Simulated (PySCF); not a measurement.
Al2(mu-OMe)2(H)4 (C2H10Al2O2), SMILES C[O][AlH2].C[O][AlH2] (of the two monomers; the molecule is their bridged dimer), neutral, multiplicity 1.

Geometry: PBE-D3(BJ)/def2-SVP. The isomer is the one that the SMILES or the coordinates give; other isomers of the formula were not compared.

Two levels are set side by side: TDA-PBE/def2-SVPD (PySCF) and TDA-CAM-B3LYP/def2-SVPD (PySCF). Vertical, same geometry. The lowest singlet is HOMO→LUMO 100 % with PBE and HOMO→LUMO 83 % with the other functional; states are paired by order. Differences are taken from unrounded values.

```
quantity                               TDA-CAM-B3LYP  TDA-PBE  TDA-PBE minus TDA-CAM-B3LYP
-------------------------------------  -------------  -------  ---------------------------
lowest singlet excitation (eV)                  6.34     5.20                        -1.14
lowest triplet excitation (TDA) (eV)            5.91     4.99                        -0.92
first bright state (f over 0.05) (eV)           7.39     6.19                        -1.20
its oscillator strength                         0.13     0.07                        -0.06
```

Functionals without exact exchange tend to place singlet excitations lower, as here. Differences between two approximate levels are no errors against the true value.

Rough cost on one machine, each run with all the roots and properties that it gave: TDA-CAM-B3LYP against TDA-PBE about 5 times.
